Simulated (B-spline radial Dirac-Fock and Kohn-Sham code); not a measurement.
Two-hole binding energies of Bk³⁺

System: berkelium as Bk³⁺, [Rn] 5f7 7s1 (an excited configuration).

Input file task.json (cfg lists n, l and occupation; rrms is the nuclear radius in fm):

```json
{"items": [{
  "Z": 97,
  "q": 3,
  "cfg": [[1, 0, 2], [2, 0, 2], [2, 1, 6], [3, 0, 2], [3, 1, 6], [3, 2, 10], [4, 0, 2], [4, 1, 6], [4, 2, 10], [4, 3, 14], [5, 0, 2], [5, 1, 6], [5, 2, 10], [5, 3, 7], [6, 0, 2], [6, 1, 6], [7, 0, 1]],
  "A": 247,
  "rrms": 5.8153,
  "do": ["binding", "quiet", "double"]
}]}
```

Launch: `python xray_run.py task.json out`

These are calculated numbers from a radial B-spline solver; the model is Dirac-Fock ΔSCF + Breit + QED. U is the two-hole binding energy less the two single-hole energies, the effective repulsion of the holes after relaxation. Each two-hole energy is an average over J within one jj subconfiguration.

```
          holes  E(a) (eV)  E(b) (eV)  E(ab) (eV)  U (eV)
   1s⁻¹ 2p3/2⁻¹   131593.4    19479.2    151553.5   480.9
   2s⁻¹ 2p3/2⁻¹    25311.1    19479.2     45087.7   297.4
        2p3/2⁻²    19479.2    19479.2     39292.5   334.0
   2s⁻¹ 3p3/2⁻¹    25311.1     5030.4     30473.2   131.6
   2s⁻¹ 3d5/2⁻¹    25311.1     4174.8     29627.0   141.0
2p1/2⁻¹ 3p3/2⁻¹    24415.1     5030.4     29585.2   139.6
2p1/2⁻¹ 3d3/2⁻¹    24415.1     4400.5     28965.3   149.7
2p3/2⁻¹ 3p1/2⁻¹    19479.2     6192.9     25826.3   154.2
        3d5/2⁻²     4174.8     4174.8      8456.6   107.0
        4d5/2⁻²      948.1      948.1      1936.4    40.3
        4f5/2⁻²      557.8      557.8           ?       ?
        4f7/2⁻²      542.9      542.9      1128.1    42.3
        5p1/2⁻²      372.4      372.4       770.3    25.5
5d3/2⁻¹ 5d5/2⁻¹      178.3      166.5       365.7    20.9
```

**Question.** Give the missing two-hole energy and U.

**Answer.** E(ab) = 1158.0 eV and U = 42.4 eV.
